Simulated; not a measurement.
Pu+, configuration [Rn] 5f6 7s1 (the NIST ground configuration).

All-electron calculation, Dirac Kohn-Sham, PBE, spin-unpolarised, spherical densities, point nucleus; open shells are shared between the two j in proportion to 2j + 1. Program: a radial shooting solver on a logarithmic mesh with Libxc functionals.

Energy parts (eV):
total: -807954.59
kinetic: 1004106.69
electron-nucleus: -2098433.31
Hartree: 299933.02
exchange-correlation: -13560.99

Orbitals (lengths in bohr, moments of r in powers of bohr; r(max) is where P^2 peaks; r(90%) holds 90 % of the orbital's charge):
orbital	occ.	eigenvalue (eV)	<r^4>	r(max)	<r^2>	r(90%)
1s1/2	2	-122109.1	1.739e-07	0.007793	0.0002456	0.0245
2s1/2	2	-22994.26	0.00002336	0.04692	0.003608	0.0866
2p1/2	2	-22180.03	0.00001330	0.03330	0.002476	0.0749
2p3/2	4	-17914.94	0.00002606	0.04251	0.003640	0.0889
3s1/2	2	-5847.366	0.0008303	0.1326	0.02336	0.210
3p1/2	2	-5478.826	0.0007024	0.1226	0.02096	0.202
3p3/2	4	-4490.395	0.001146	0.1409	0.02705	0.229
3d3/2	4	-3914.962	0.0007213	0.1082	0.02024	0.204
3d5/2	6	-3717.028	0.0008287	0.1130	0.02186	0.211
4s1/2	2	-1511.746	0.01667	0.2949	0.1079	0.442
4p1/2	2	-1344.925	0.01691	0.2907	0.1074	0.445
4p3/2	4	-1084.431	0.02630	0.3258	0.1344	0.497
4d3/2	4	-821.2787	0.02726	0.3132	0.1330	0.503
4d5/2	6	-773.7440	0.03075	0.3232	0.1415	0.518
4f5/2	6	-427.5529	0.03159	0.2735	0.1335	0.523
4f7/2	8	-414.9345	0.03349	0.2779	0.1376	0.530
5s1/2	2	-341.8029	0.2935	0.6093	0.4577	0.903
5p1/2	2	-276.1014	0.3499	0.6258	0.4954	0.945
5p3/2	4	-212.8891	0.5506	0.6980	0.6208	1.06
5d3/2	4	-117.1795	0.9188	0.7503	0.7796	1.21
5d5/2	6	-107.7924	1.053	0.7738	0.8336	1.25
5f5/2	2.57143	-8.5842	15.20	0.9833	2.445	2.29
5f7/2	3.42857	-7.5641	19.20	1.004	2.684	2.41
6s1/2	2	-54.9554	7.335	1.296	2.254	2.02
6p1/2	2	-36.1007	12.25	1.415	2.858	2.30
6p3/2	4	-26.2221	22.65	1.620	3.857	2.68
6d3/2	0	-7.1514	200.2	2.295	10.50	4.65
6d5/2	0	-6.6112	250.4	2.425	11.76	4.93
7s1/2	1	-8.9375	380.0	3.309	15.98	5.46
7p1/2	0	-5.7669	914.6	4.067	24.65	6.82
7p3/2	0	-4.8625	1486	4.686	31.69	7.68

The highest occupied level is 5f7/2 at -7.564 eV. For comparison, the ionisation energy in NIST's Atomic Spectra Database is 11.5 eV (semi-empirical). In exact Kohn-Sham theory the highest level is minus the ionisation energy, but local and semilocal functionals leave it too shallow, through self-interaction and a potential that decays too fast; potentials with the right tail come closer. Summed over all electrons, <r^2> = 74.32 bohr^2, which gives a Langevin (diamagnetic) susceptibility term of -58.9 x 10^-6 cm^3/mol.

Beside tabulated values, note that spin-unpolarised runs miss the spin-polarisation part of the exchange energy of open shells.

The calculation behind this needed 0.32 s on one thread (processor not recorded).
